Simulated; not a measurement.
All-electron atom: Ca+ in [Ar] 4s1 (the NIST ground configuration). Calculated with a radial shooting solver on a logarithmic mesh with Libxc functionals: scalar-relativistic Kohn-Sham, BLYP, spin-polarised, spherical densities, point nucleus; open shells are filled with parallel spins first.

Normalised radial functions P(r) = r R(r), r in bohr:

```
   r/bohr * 2p down, o 4s up (the largest magnitude, 1.69, reaches the edge; | marks zero, & curves that meet)
 0.002882                             &
   0.0043                             &
 0.006414                             *o
 0.009569                             *o
  0.01428                             |&
   0.0213                             |o*
  0.03203                             |o *
  0.04778                             |o    *
  0.07127                             |o        *
   0.1063                             o                *
   0.1586                           o |                      *
   0.2366                          o  |                          *
    0.353                           o |                       *
   0.5309                             | o           *
    0.792                             |   o*
    1.181                             |* o
    1.763                         o   *
    2.629                    o        *
    3.923                    o        *
    5.852                         o   *
      8.8                            o*
```

2p down: eigenvalue -341.79 eV, 0 radial nodes, <r> = 0.328 bohr, 90 % of the charge inside 0.541 bohr. 4s up: eigenvalue -9.273 eV, 3 radial nodes at r = 0.101, 0.439, 1.42 bohr, <r> = 3.55 bohr, 90 % of the charge inside 5.20 bohr.

Run time: the run behind this needed 0.2 s (wall time) on one thread (processor not recorded).
